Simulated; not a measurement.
Reactions of C$_{4}$H$_{8}$Si (`C#C[SiH2]CC`).

Calculated with an electronic-structure code (gas phase, PBE0-D4/def2-TZVP geometries, no zero-point term in ΔE). CCSD(T)/CBS adds triple-zeta CCSD(T) − MP2 to the extrapolated MP2 energy (def2 sets, frozen cores). This one scheme is used for every species. DFT in def2-TZVPP. One conformer a species, not always the lowest.

| reaction | r2SCAN-D4 (eV) | CCSD/CBS(def2) (eV) | HF/CBS(def2) (eV) | PBE-D4 (eV) |
| --- | --- | --- | --- | --- |
| `C#C[SiH2]CC` + HCl → `C#C[SiH2]CCl` + CH₄ | 0.18 | 0.23 | 0.19 | 0.18 |
| `C#C[SiH2]CC` + H₂ → `CC[SiH3]` + `C#C` | 0.28 | 0.18 | 0.02 | 0.26 |
| `C#C[SiH2]CC` → `C#CCC` + `[SiH2]` | 3.15 | 2.91 | 2.70 | 2.94 |
| `C#C[SiH2]CC` + H₂S → `C#C[SiH2]S` + `CC` | -0.65 | -0.62 | -0.68 | -0.63 |

Question: Give the CCSD(T)/CBS values in the same order. (Estimate.)

Answer: the program gave: 0.22, 0.23, 2.97, -0.62 eV.

Largest T1 diagnostic: 0.014, for `[SiH2]`.

Wall times of runs on species here: PBE0-D4/def2-TZVP vibrational analysis (10 runs), 0.15 s to 2 min each. They ran on 2 to 4 threads of Arm Neoverse V1 (where recorded). Some shared hosts; development build.
